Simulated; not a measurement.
Reaction (redistribution): `F[CH2][GaH][F]` + `CC(C)[NH][AlH][F]` → `CC(C)[NH][GaH][F]` + `F[CH2][AlH][F]`

Calculated with an electronic-structure code (gas phase, PBE0-D4/def2-TZVP geometries, no zero-point term in ΔE). CBS: MP2 limit from def2 TZ/QZ plus the TZ coupled-cluster correction, frozen cores. DFT in def2-TZVPP. B3LYP here is the variant with VWN-RPA as its local correlation; programs differ in this. For Ga outer-core shells are correlated without core-valence functions, which leaves a few kJ/mol of doubt a bond. Scalar relativity is left out up to krypton. Each species was taken in one conformer, which may not be the lowest.

```json
{"level": "B3LYP-D4", "ΔE (kcal/mol)": "11.7"}
{"level": "ωB97X-V", "ΔE (kcal/mol)": "11.4"}
{"level": "PBE0", "ΔE (kcal/mol)": "11.7"}
{"level": "HF/def2-TZVPP", "ΔE (kcal/mol)": "12.7"}
{"level": "SCS-MP2/def2-TZVPP", "ΔE (kcal/mol)": "11.2"}
{"level": "MP2/def2-QZVPP", "ΔE (kcal/mol)": "10.8"}
{"level": "HF/CBS(def2)", "ΔE (kcal/mol)": "12.7"}
{"level": "MP2/CBS(def2)", "ΔE (kcal/mol)": "10.7"}
```

Question: What does CCSD(T)/CBS give? (Best estimate.)

Answer: The calculation gave: +10.7 kcal/mol. The listed levels differ from it by 1.0, 0.7, 1.0, 2.0, 0.5, 0.1, 2.0, 0.0 kcal/mol.

Largest T1 diagnostic among the species: 0.013.

In def2-TZVPP, CCSD(T) changes the Hartree–Fock value by −1.8 kcal/mol (the triples alone add −0.3 kcal/mol) and MP2 changes it by −1.8 kcal/mol. The D4 term adds −0.8 kcal/mol with B3LYP and −0.4 kcal/mol with PBE0; it sums over pairs of atoms, weighted by their polarisabilities, and B3LYP, whose exchange is more repulsive, gets the larger term.

CCSD(T)/CBS has its own doubt, a few kJ/mol and more with outer-core shells, so smaller differences from it don't rank the levels.

Wall times of runs on species here (7 to 15 atoms): PBE0-D4/def2-TZVPP single point (4 runs), 2.5 to 22 s each on 2 threads, plus one NVIDIA H100 GPU for 2 of the runs; PBE0-D4/def2-TZVP vibrational analysis (2 runs), 79 s to 1.8 min each on 2 threads. They ran on AMD EPYC 7R13 or Arm Neoverse V1. The hosts and some GPUs were shared, so the times are rough. The program was a development build.
